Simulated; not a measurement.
The numbers below are computed, except where a source is named.
U III, configuration [Rn] 5f4. Code: a radial shooting solver on a logarithmic mesh with Libxc functionals. Model: scalar-relativistic Kohn-Sham, revPBE, spin-unpolarised, spherical densities, finite nucleus; Fermi nuclear charge, rms radius 5.8571 fm.

Normalised radial functions P(r) = r R(r), r in bohr:

```
   r/bohr * 5p, o 5d (the largest magnitude, 1.35, reaches the edge; | marks zero, & curves that meet)
 0.001315                             &
 0.002058                             &
 0.003195                             o*
 0.004961                             o*
 0.007703                             o *
  0.01206                             o   *
  0.01872                             |o     *
  0.02907                             |  o    *
  0.04514                             |    *o
  0.07065                         *   |        o
   0.1097                  *          |       o
   0.1703                          o  *
   0.2645               o             |               *
   0.4139                           & |
   0.6427  *                          |                    o
   0.9979           *                 |                     o
    1.549                         *   |       o
    2.425                             *o
    3.766                             &
    5.847                             &
```

5p: eigenvalue -215.90 eV, 3 radial nodes at r = 0.0597, 0.171, 0.405 bohr, <r> = 0.752 bohr, 90 % of the charge inside 1.07 bohr. 5d: eigenvalue -107.87 eV, 2 radial nodes at r = 0.156, 0.427 bohr, <r> = 0.886 bohr, 90 % of the charge inside 1.29 bohr.

The calculation behind this took 0.14 s of wall time on one thread (processor not recorded).
